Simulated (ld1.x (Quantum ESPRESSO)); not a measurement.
# Building the PAW potential for manganese (PBE, scalar-relativistic).

ld1.x (Quantum ESPRESSO) 7.5 input, shortened:

```
&input
   title='Mn', zed=25., rel=1, dft='PBE', iswitch=3,
   config='[Ar] 3d5 4s1.5 4p0'
 /
 &inputp
   pseudotype=3, lpaw=.true., tm=.true., lloc=-1, rcloc=2.20,
   nlcc=.true., rcore=1.10,
   which_augfun='GAUSS', rmatch_augfun=1.05
 /
6
4S  1  0   1.50   0.00  1.50  1.90  0.0
4S  1  0   0.00   2.20  1.50  1.90  0.0
4P  2  1   0.00   0.00  2.40  3.10  0.0
4P  2  1   0.00   4.65  2.40  3.10  0.0
3D  3  2   5.00   0.00  1.30  1.65  0.0
3D  3  2   0.00  -0.05  1.30  1.65  0.0
 &test
   configts(1)='3d5 4s1.5 4p0'
 /
```

All-electron outer shells of the reference configuration (PBE, scalar-relativistic, ld1.x):

| shell | level (eV) | outermost node (bohr) | outermost maximum (bohr) |
| --- | --- | --- | --- |
| 3p | -58.52 | 0.31 | 0.75 |
| 3d | -10.66 | – | 0.76 |
| 4s | -8.38 | 1.05 | 2.44 |
| 4p | -4.14 | 1.15 | 3.14 |

Is a potential produced?

No. ld1.x (Quantum ESPRESSO) 7.5 stopped with "run_pseudo: Errors in PS-KS equation": the pseudo-atom solver did not find the valence states with the expected number of nodes, which is the usual sign of a ghost state. Before that it printed "Warning: n=1, l=0 expected 0 nodes, found 1".

Time and hardware: the calculation behind this lasted 1.1 s of wall time on one thread (processor not recorded).
